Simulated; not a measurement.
The gradient vanishes at this geometry of [ScH2]+.

```xyz
3

Sc     0.0000     0.0000     0.0000
H      0.0000     0.0000     1.8234
H      0.0000     0.0000    -1.8234
```
Charge +1, spin multiplicity 1.

Task: Minimum or saddle, according to r2SCAN/def2-TZVP, restricted?

Result: Saddle of order 2, 1839i, 1839i cm⁻¹. Vibrational wavenumbers (cm⁻¹): 1839i, 1839i, 1569, 1667. The lowest imaginary mode moves mainly H2, H3. Stepping along it and relaxing lowers the energy by 32.4 kcal/mol: the bonds are kept, in a shape that is bent, 109° (that point against this one: H–Sc 1.73 against 1.82 Å; sorted bond angles differing by up to 71°), and the point group is then C2v (minimum).
